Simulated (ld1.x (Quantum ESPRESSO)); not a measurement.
Pseudopotential generation for americium (Am): TM, PBEsol, scalar-relativistic.

Input for ld1.x (Quantum ESPRESSO) 7.5:

```
&input
   title='Am', zed=95., rel=1, dft='PBESOL', iswitch=3,
   config='[Rn] 5f7 6d0 7s2 7p0',
   nld=4, rlderiv=2.75, eminld=-6.0, emaxld=5.0, deld=0.02
 /
 &inputp
   pseudotype=2, tm=.true., lloc=0,
   nlcc=.true., rcore=0.55,
   file_pseudopw='Am.UPF', file_wfcaegen='ae.wfc', file_wfcncgen='nc.wfc', file_beta='beta', file_chi='chi'
 /
4
6P  2  1   6.00   0.00  2.30  2.30  0.0
6D  3  2   0.00   0.00  2.55  2.55  0.0
5F  4  3   7.00   0.00  0.95  0.95  0.0
6S  1  0   2.00   0.00  1.50  1.50  0.0
 &test
   configts(1)='5f7 6s2 6p6 6d0 7s2 7p0'
 /
```

Command:

```bash
ld1.x < Am.in > Am.out
```

Resulting log (shortened: banner, matrices, multipoles, cross overlaps and the repeated all-electron block are left out):

```
Program LD1 v.7.5
     --------------------------- All-electron run ----------------------------

     Am
     scalar relativistic calculation

     atomic number is 95.00
     dft =PBESOL   lsd =0 sic =0 latt =0  beta=0.20 tr2=1.0E-14
     Exchange-correlation= PBESOL
                           (   1   4  10   8   0   0   0)
     mesh =1293 r(mesh) =  99.09937 a.u. xmin = -7.00 dx = 0.01250
     1 Ry =  13.60569312 eV, c = 137.03599908

     n l     nl                  e(Ry)          e(Ha)          e(eV)
     1 0     1S 1( 2.00)     -9232.9958     -4616.4979   -125621.3080
     2 0     2S 1( 2.00)     -1747.7170      -873.8585    -23778.9008
     2 1     2P 1( 6.00)     -1433.6144      -716.8072    -19505.3170
     3 0     3S 1( 2.00)      -445.7370      -222.8685     -6064.5605
     3 1     3P 1( 6.00)      -359.2986      -179.6493     -4888.5071
     4 0     4S 1( 2.00)      -115.6145       -57.8073     -1573.0157
     4 1     4P 1( 6.00)       -87.4403       -43.7201     -1189.6855
     3 2     3D 1(10.00)      -288.3755      -144.1878     -3923.5486
     5 0     5S 1( 2.00)       -25.9576       -12.9788      -353.1715
     5 1     5P 1( 6.00)       -17.1020        -8.5510      -232.6852
     4 2     4D 1(10.00)       -60.4956       -30.2478      -823.0843
     6 0     6S 1( 2.00)        -3.7407        -1.8703       -50.8944
     5 2     5D 1(10.00)        -8.1670        -4.0835      -111.1176
     4 3     4F 1(14.00)       -32.3934       -16.1967      -440.7341
     6 1     6P 1( 6.00)        -1.6829        -0.8414       -22.8970
     5 3     5F 1( 7.00)        -0.1878        -0.0939        -2.5551
     6 2     6D 1( 0.00)        -0.0881        -0.0441        -1.1990
     7 0     7S 1( 2.00)        -0.2872        -0.1436        -3.9081
     7 1     7P 1( 0.00)        -0.0667        -0.0333        -0.9075

     final scf error:  7.9E-15 reached in  37 iterations

     Etot =  -60766.312223 Ry,  -30383.156112 Ha, -826767.796326 eV

     Ekin =   72617.760849 Ry,   36308.880425 Ha,  988014.969395 eV
     Encl = -154913.052436 Ry,  -77456.526218 Ha,-2107699.452190 eV
     Eh   =   22515.570998 Ry,   11257.785499 Ha,  306339.949488 eV
     Exc  =    -986.591635 Ry,    -493.295817 Ha,  -13423.263019 eV

     normalization and overlap integrals

     s(1S/1S) =  1.000000  <r> =   0.0130  <r2> =    0.0002  r(max) =   0.0076
     s(2S/2S) =  1.000000  <r> =   0.0545  <r2> =    0.0035  r(max) =   0.0460
     s(2P/2P) =  1.000000  <r> =   0.0513  <r2> =    0.0032  r(max) =   0.0396
     s(3S/3S) =  1.000000  <r> =   0.1408  <r2> =    0.0227  r(max) =   0.1298
     s(3P/3P) =  1.000000  <r> =   0.1459  <r2> =    0.0247  r(max) =   0.1331
     s(4S/4S) =  1.000000  <r> =   0.3039  <r2> =    0.1042  r(max) =   0.2890
     s(4P/4P) =  1.000000  <r> =   0.3289  <r2> =    0.1228  r(max) =   0.3115
     s(3D/3D) =  1.000000  <r> =   0.1329  <r2> =    0.0206  r(max) =   0.1090
     s(5S/5S) =  1.000000  <r> =   0.6256  <r2> =    0.4373  r(max) =   0.5967
     s(5P/5P) =  1.000000  <r> =   0.7065  <r2> =    0.5602  r(max) =   0.6677
     s(4D/4D) =  1.000000  <r> =   0.3406  <r2> =    0.1334  r(max) =   0.3154
     s(6S/6S) =  1.000000  <r> =   1.3846  <r2> =    2.1439  r(max) =   1.2632
     s(5D/5D) =  1.000000  <r> =   0.8243  <r2> =    0.7718  r(max) =   0.7472
     s(4F/4F) =  1.000000  <r> =   0.3339  <r2> =    0.1300  r(max) =   0.2715
     s(6P/6P) =  1.000000  <r> =   1.7453  <r2> =    3.4418  r(max) =   1.5237
     s(5F/5F) =  1.000000  <r> =   1.3664  <r2> =    2.4197  r(max) =   0.9595
     s(6D/6D) =  1.000000  <r> =   3.6951  <r2> =   17.0927  r(max) =   2.4501
     s(7S/7S) =  1.000000  <r> =   4.0547  <r2> =   18.6711  r(max) =   3.4336
     s(7P/7P) =  1.000000  <r> =   6.3425  <r2> =   46.6379  r(max) =   5.0588

     ------------------------ End of All-electron run ------------------------

     --------------------- Generating NC pseudopotential ---------------------

      Generating local pot.: lloc=0, matching radius rcloc =   1.5000

      Computing core charge for nlcc:

       r > 0.55 : true rho core
       r < 0.55 : rho core = a sin(br)/r    a=  93.82  b=   3.99

      Integrated core pseudo-charge :  31.01

      Wfc   6P  rcut= 2.273  Using Troullier-Martins method

      Wfc   6D  rcut= 2.576  Using Troullier-Martins method

      Wfc   5F  rcut= 0.948  Using Troullier-Martins method

     ------------------- End of pseudopotential generation -------------------

     Computing logarithmic derivative in   2.75907
     Computing logarithmic derivative in   2.75907
     Computing the partial wave expansion
       no projector for channel:   0
     R is outside the sphere for l=    1 j= 0.00
     R is outside the sphere for l=    2 j= 0.00
     R is outside the sphere for l=    3 j= 0.00

     ---------------------- Testing the pseudopotential ----------------------

     Am
     scalar relativistic calculation

     atomic number is 95.00   valence charge is 17.00
     dft =PBESOL   lsd =0 sic =0 latt =0  beta=0.20 tr2=1.0E-14
     mesh =1293 r(mesh) =  99.09937 xmin = -7.00 dx = 0.01250

     n l     nl             e AE (Ry)        e PS (Ry)    De AE-PS (Ry)
     4 3     5F   1( 7.00)       -0.18779       -0.18735       -0.00044
     1 0     6S   1( 2.00)       -3.74067       -3.74070        0.00004
     2 1     6P   1( 6.00)       -1.68290       -1.68290        0.00000
     3 2     6D   1( 0.00)       -0.08813       -0.08813       -0.00000
     2 0     7S   1( 2.00)       -0.28724       -0.29155        0.00431
     3 1     7P   1( 0.00)       -0.06670       -0.06786        0.00116

     eps = 9.5E-15  iter = 16

     Etot =  -60766.312223 Ry,  -30383.156112 Ha, -826767.796326 eV
     Etotps =  -259.647007 Ry,    -129.823503 Ha,   -3532.677497 eV

     Ekin =     110.580757 Ry,      55.290379 Ha,    1504.527851 eV
     Encl =    -337.525468 Ry,    -168.762734 Ha,   -4592.267941 eV
     Ehrt =     151.668395 Ry,      75.834198 Ha,    2063.553645 eV
     Ecxc =    -118.321481 Ry,     -59.160740 Ha,   -1609.845760 eV
     (Ecc =     -91.985913 Ry,     -45.992956 Ha,   -1251.532103 eV)
     Epseu=     -66.049211 Ry,     -33.024605 Ha,    -898.645292 eV

     ---------------------- End of pseudopotential test ----------------------
```

ld1.x takes every shell without a wave as core, so the model core holds the 7s electrons as well and exchange and correlation see them twice. This cancels in the reference configuration, but the file is broken for other ones, and its errors say nothing about a proper core correction.

Generation and configuration tests took about 3.8 s on one core of a shared server CPU.

Transferability test of the new file with ld1.x, input:

```
&input
   title='Am', zed=95., rel=1, dft='PBESOL', iswitch=2,
   config='[Rn] 5f7 6d0 7s2 7p0'
 /
 &test
   file_pseudo='Am.UPF', nconf=8,
   configts(1)='5f7 6s2 6p6 6d0 7s2 7p0',
   configts(2)='5f7 6s2 6p6 6d0 7s1 7p0',
   configts(3)='5f7 6s2 6p6 6d0 7s0 7p0',
   configts(4)='5f6 6s2 6p6 6d0 7s0 7p0',
   configts(5)='5f6 6s2 6p6 6d1 7s2 7p0',
   configts(6)='5f8 6s2 6p6 6d0 7s0 7p0',
   configts(7)='5f6 6s2 6p6 6d1 7s1 7p0',
   configts(8)='5f6 6s2 6p6 6d0 7s2 7p0'
 /
```

```bash
ld1.x < Am.test.in > Am.test.out
```

Pseudopotential blocks of its output, shortened (energy terms left out):

```
     ---------------------- Testing the pseudopotential ----------------------

     n l     nl             e AE (Ry)        e PS (Ry)    De AE-PS (Ry)
     4 3     5F   1( 7.00)       -0.18779       -0.18735       -0.00044
     1 0     6S   1( 2.00)       -3.74067       -3.74070        0.00004
     2 1     6P   1( 6.00)       -1.68290       -1.68290        0.00000
     3 2     6D   1( 0.00)       -0.08813       -0.08813       -0.00000
     2 0     7S   1( 2.00)       -0.28724       -0.29155        0.00431
     3 1     7P   1( 0.00)       -0.06670       -0.06786        0.00116

     eps = 9.3E-15  iter = 16

     Etot =  -60766.312224 Ry,  -30383.156112 Ha, -826767.796329 eV
     Etotps =  -259.647007 Ry,    -129.823504 Ha,   -3532.677498 eV

     ---------------------- End of pseudopotential test ----------------------

          ---------------------- Testing the pseudopotential ----------------------

     n l     nl             e AE (Ry)        e PS (Ry)    De AE-PS (Ry)
     4 3     5F   1( 7.00)       -0.64985       -0.66232        0.01247  !
     1 0     6S   1( 2.00)       -4.20733       -4.21999        0.01265  !
     2 1     6P   1( 6.00)       -2.14974       -2.16136        0.01162  !
     3 2     6D   1( 0.00)       -0.49607       -0.51450        0.01843  !
     2 0     7S   1( 1.00)       -0.66410       -0.69421        0.03011  !
     3 1     7P   1( 0.00)       -0.36893       -0.39915        0.03022  !

     eps = 5.6E-15  iter = 11

     Etot =  -60765.840520 Ry,  -30382.920260 Ha, -826761.378470 eV
     Etotps =  -259.158631 Ry,    -129.579315 Ha,   -3526.032803 eV
     dEtot_ae =       0.471704 Ry
     dEtot_ps =       0.488376 Ry,   Delta E=      -0.016672 Ry

     ---------------------- End of pseudopotential test ----------------------

          ---------------------- Testing the pseudopotential ----------------------

     n l     nl             e AE (Ry)        e PS (Ry)    De AE-PS (Ry)
     4 3     5F   1( 7.00)       -1.18116       -1.20442        0.02326  !
     1 0     6S   1( 2.00)       -4.74534       -4.76766        0.02232  !
     2 1     6P   1( 6.00)       -2.68410       -2.70521        0.02111  !
     3 2     6D   1( 0.00)       -0.96367       -1.00137        0.03770  !
     2 0     7S   1( 0.00)       -1.07712       -1.13964        0.06251  !
     3 1     7P   1( 0.00)       -0.70665       -0.78312        0.07647  !

     eps = 3.2E-15  iter = 10

     Etot =  -60764.973212 Ry,  -30382.486606 Ha, -826749.578151 eV
     Etotps =  -258.244420 Ry,    -129.122210 Ha,   -3513.594326 eV
     dEtot_ae =       1.339011 Ry
     dEtot_ps =       1.402587 Ry,   Delta E=      -0.063576 Ry

     ---------------------- End of pseudopotential test ----------------------

          ---------------------- Testing the pseudopotential ----------------------

     n l     nl             e AE (Ry)        e PS (Ry)    De AE-PS (Ry)
     4 3     5F   1( 6.00)       -2.17426       -2.19688        0.02262  !
     1 0     6S   1( 2.00)       -5.72091       -5.73697        0.01606  !
     2 1     6P   1( 6.00)       -3.58427       -3.60287        0.01860  !
     3 2     6D   1( 0.00)       -1.68428       -1.71562        0.03134  !
     2 0     7S   1( 0.00)       -1.67443       -1.74497        0.07054  !
     3 1     7P   1( 0.00)       -1.19788       -1.29286        0.09499  !

     eps = 1.6E-15  iter = 10

     Etot =  -60763.303557 Ry,  -30381.651778 Ha, -826726.861332 eV
     Etotps =  -256.555293 Ry,    -128.277647 Ha,   -3490.612586 eV
     dEtot_ae =       3.008667 Ry
     dEtot_ps =       3.091714 Ry,   Delta E=      -0.083047 Ry

     ---------------------- End of pseudopotential test ----------------------

          ---------------------- Testing the pseudopotential ----------------------

     n l     nl             e AE (Ry)        e PS (Ry)    De AE-PS (Ry)
     4 3     5F   1( 6.00)       -0.44140       -0.44506        0.00366
     1 0     6S   1( 2.00)       -3.97542       -3.97220       -0.00322
     2 1     6P   1( 6.00)       -1.86381       -1.86254       -0.00127
     3 2     6D   1( 1.00)       -0.15615       -0.15125       -0.00490
     2 0     7S   1( 2.00)       -0.32938       -0.33187        0.00249
     3 1     7P   1( 0.00)       -0.08013       -0.08093        0.00080

     eps = 3.8E-15  iter = 16

     Etot =  -60766.118081 Ry,  -30383.059040 Ha, -826765.154881 eV
     Etotps =  -259.452757 Ry,    -129.726379 Ha,   -3530.034592 eV
     dEtot_ae =       0.194143 Ry
     dEtot_ps =       0.194250 Ry,   Delta E=      -0.000107 Ry

     ---------------------- End of pseudopotential test ----------------------

          ---------------------- Testing the pseudopotential ----------------------

     n l     nl             e AE (Ry)        e PS (Ry)    De AE-PS (Ry)
     4 3     5F   1( 8.00)       -0.36044       -0.38853        0.02808  !
     1 0     6S   1( 2.00)       -3.92010       -3.95052        0.03042  !
     2 1     6P   1( 6.00)       -1.91161       -1.93760        0.02598  !
     3 2     6D   1( 0.00)       -0.36887       -0.40770        0.03883  !
     2 0     7S   1( 0.00)       -0.56677       -0.17003       -0.39674  !
     3 1     7P   1( 0.00)       -0.30895       -0.35689        0.04794  !

     eps = 2.8E-15  iter = 14

     Etot =  -60765.727244 Ry,  -30382.863622 Ha, -826759.837283 eV
     Etotps =  -259.021643 Ry,    -129.510822 Ha,   -3524.168993 eV
     dEtot_ae =       0.584979 Ry
     dEtot_ps =       0.625364 Ry,   Delta E=      -0.040385 Ry

     ---------------------- End of pseudopotential test ----------------------

          ---------------------- Testing the pseudopotential ----------------------

     n l     nl             e AE (Ry)        e PS (Ry)    De AE-PS (Ry)
     4 3     5F   1( 6.00)       -0.90825       -0.92488        0.01663  !
     1 0     6S   1( 2.00)       -4.44410       -4.45308        0.00897  !
     2 1     6P   1( 6.00)       -2.33192       -2.34176        0.00983  !
     3 2     6D   1( 1.00)       -0.58090       -0.59072        0.00982  !
     2 0     7S   1( 1.00)       -0.71816       -0.74283        0.02467  !
     3 1     7P   1( 0.00)       -0.39715       -0.42344        0.02629  !

     eps = 8.2E-15  iter = 15

     Etot =  -60765.598444 Ry,  -30382.799222 Ha, -826758.084868 eV
     Etotps =  -258.920087 Ry,    -129.460043 Ha,   -3522.787245 eV
     dEtot_ae =       0.713779 Ry
     dEtot_ps =       0.726920 Ry,   Delta E=      -0.013141 Ry

     ---------------------- End of pseudopotential test ----------------------

          ---------------------- Testing the pseudopotential ----------------------

     n l     nl             e AE (Ry)        e PS (Ry)    De AE-PS (Ry)
     4 3     5F   1( 6.00)       -1.00833       -1.01301        0.00469
     1 0     6S   1( 2.00)       -4.54817       -4.54828        0.00011
     2 1     6P   1( 6.00)       -2.42705       -2.42978        0.00273
     3 2     6D   1( 0.00)       -0.64515       -0.64774        0.00260
     2 0     7S   1( 2.00)       -0.76595       -0.78114        0.01520  !
     3 1     7P   1( 0.00)       -0.42770       -0.44468        0.01698  !

     eps = 1.7E-15  iter = 15

     Etot =  -60765.727500 Ry,  -30382.863750 Ha, -826759.840765 eV
     Etotps =  -259.063106 Ry,    -129.531553 Ha,   -3524.733118 eV
     dEtot_ae =       0.584723 Ry
     dEtot_ps =       0.583901 Ry,   Delta E=       0.000822 Ry

     ---------------------- End of pseudopotential test ----------------------
```
